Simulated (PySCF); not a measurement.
# Electron correlation in Ta⁺ (tantalum, charge +1)

[Xe] 4f14 5d2 6s1 6p1, one real determinant (an excited configuration). Calculation: PySCF 2.14, in aug-cc-pwCVDZ-PP with ECP60MDF; scalar relativity through the core potential. Frozen: 5s2 5p6; 4 electrons correlated.

```json
{"level": "CCSD", "correlation energy (mhartree)": "-24.00"}
{"level": "(T)", "correlation energy (mhartree)": "-1.06"}
{"level": "CCSD(T)", "correlation energy (mhartree)": "-25.06"}
```

Diagnostics: T1 = 0.024, D1 = 0.0647, largest double amplitude 0.178.

The real determinant used has ⟨L²⟩ near 14 against 20 for a pure G term, so it mixes terms. Spin-orbit coupling, absent here, splits the open shell strongly. A double-excitation amplitude exceeds 0.15, a sign of near-degeneracy.

Cost of the coupled-cluster step: roughly 6 core-seconds, for 4 correlated electrons.

The reference is one real determinant that mixes LS terms of this configuration.
